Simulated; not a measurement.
Fm2+, 98 electrons, occupied as [Xe] 4f14 5d10 5f12 6s1.75 6p6 6d0.25 (fractional occupations, a model configuration). Method: scalar-relativistic Kohn-Sham, exchange-only LDA, spin-polarised, spherical densities, point nucleus; open shells are filled with parallel spins first (spin-orbit coupling, left out, can overturn this in heavy ions); computed with a radial shooting solver on a logarithmic mesh with Libxc functionals.

Normalised radial functions P(r) = r R(r), r in bohr:

r,6d down
0.0005861,0.0000
0.0008007,0.0000
0.001094,0.0000
0.001494,0.0000
0.002041,0.0001
0.002789,0.0001
0.00381,0.0003
0.005164,0.0007
0.007055,0.0016
0.009638,0.0035
0.01317,0.0076
0.01799,0.0156
0.02457,0.0304
0.03357,0.0550
0.0455,0.0880
0.06216,0.1210
0.08492,0.1258
0.116,0.0662
0.1585,-0.0606
0.2165,-0.1707
0.2958,-0.1280
0.4009,0.0801
0.5477,0.2649
0.7482,0.1850
1.022,-0.1382
1.396,-0.4756
1.908,-0.6511
2.606,-0.6229
3.532,-0.4471
4.826,-0.2267
6.592,-0.0741
9.006,-0.0134

6d down (empty): eigenvalue -12.202 eV, 3 radial nodes at r = 0.138, 0.362, 0.908 bohr, <r> = 2.67 bohr, 90 % of the charge inside 4.09 bohr.

Time and hardware: the run behind this needed 0.5 s on one thread (processor not recorded).
